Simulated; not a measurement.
Species: Fl I. Configuration: [Rn] 5f14 6d10 7s2 7p2 (a chosen configuration; the ground configuration is not known).

Method: Dirac Kohn-Sham, LDA (Slater exchange, Perdew-Wang correlation), spin-unpolarised, spherical densities, point nucleus; open shells fill j = l - 1/2 first; computed with a radial shooting solver on a logarithmic mesh with Libxc functionals.

Energy parts (eV):
total: -1358838.10
kinetic: 2045593.99
electron-nucleus: -3865178.66
Hartree: 480029.25
exchange-correlation: -19282.67

Orbitals (lengths in bohr, moments of r in powers of bohr; r(max) is where P^2 peaks):
orbital  occ.  eigenvalue (eV)    r(max)   <1/r>      <r^2>       <r>  small-component weight
1s1/2       2        -202820.9  0.004915   203.2  0.0001295  0.009367                2.20e-01
2s1/2       2        -41606.41   0.03311   54.71   0.001837   0.03851                5.44e-02
2p1/2       2        -40294.37   0.02137   54.19   0.001182   0.02984                5.45e-02
2p3/2       4        -28200.88   0.03386   29.36   0.002336   0.04371                4.03e-02
3s1/2       2        -11181.62   0.09597   18.84    0.01227    0.1027                1.91e-02
3p1/2       2        -10607.93   0.08739   18.61    0.01074   0.09509                1.90e-02
3p3/2       4        -7671.624    0.1116   11.99    0.01676    0.1198                1.48e-02
3d3/2       4        -6886.133   0.08413   11.90    0.01223    0.1020                1.47e-02
3d5/2       6        -6400.839   0.08993   10.98    0.01374    0.1086                1.38e-02
4s1/2       2        -3219.940    0.2130   7.924    0.05528    0.2207                7.46e-03
4p1/2       2        -2951.244    0.2079   7.762    0.05379    0.2167                7.34e-03
4p3/2       4        -2109.426    0.2520   5.516    0.07794    0.2618                5.70e-03
4d3/2       4        -1726.157    0.2379   5.352    0.07369    0.2529                5.47e-03
4d5/2       6        -1594.323    0.2490   5.023    0.08042    0.2645                5.15e-03
4f5/2       6        -1091.619    0.2027   4.814    0.06839    0.2435                4.79e-03
4f7/2       8        -1052.594    0.2074   4.692    0.07132    0.2490                4.66e-03
5s1/2       2        -850.4620    0.4234   3.646     0.2123    0.4353                2.86e-03
5p1/2       2        -731.9802    0.4278   3.513     0.2207    0.4428                2.74e-03
5p3/2       4        -486.7724    0.5102   2.643     0.3160    0.5305                2.06e-03
5d3/2       4        -324.5315    0.5256   2.443     0.3536    0.5586                1.82e-03
5d5/2       6        -290.6548    0.5483   2.306     0.3863    0.5841                1.69e-03
6s1/2       2        -160.7838    0.8331   1.627     0.8635    0.8805                8.77e-04
6p1/2       2        -117.6888    0.8740   1.504     0.9836    0.9380                7.73e-04
5f5/2       6         -98.1829    0.5845   1.948     0.5161    0.6672                1.26e-03
5f7/2       8         -90.8081    0.5967   1.897     0.5410    0.6831                1.21e-03
6p3/2       4         -64.3597     1.067   1.133      1.526     1.167                5.11e-04
6d3/2       4         -17.1509     1.258  0.8724      2.583     1.498                3.09e-04
7s1/2       2         -13.6957     1.893  0.5918      5.456     2.197                1.40e-04
6d5/2       6         -12.8649     1.335  0.8027      3.044     1.621                2.64e-04
7p1/2       2          -5.1712     2.249  0.4598      9.102     2.803                8.16e-05
7p3/2       0          -1.5446     3.252  0.2969      21.46     4.258                3.12e-05

The highest occupied level is 7p1/2 at -5.171 eV. The density falls to 0.001 e/bohr^3 at r = 4.45 bohr. Summed over all electrons, <r^2> = 83.35 bohr^2, which gives a Langevin (diamagnetic) susceptibility term of -66 x 10^-6 cm^3/mol.

The calculation behind this needed 0.23 s on one thread (processor not recorded).
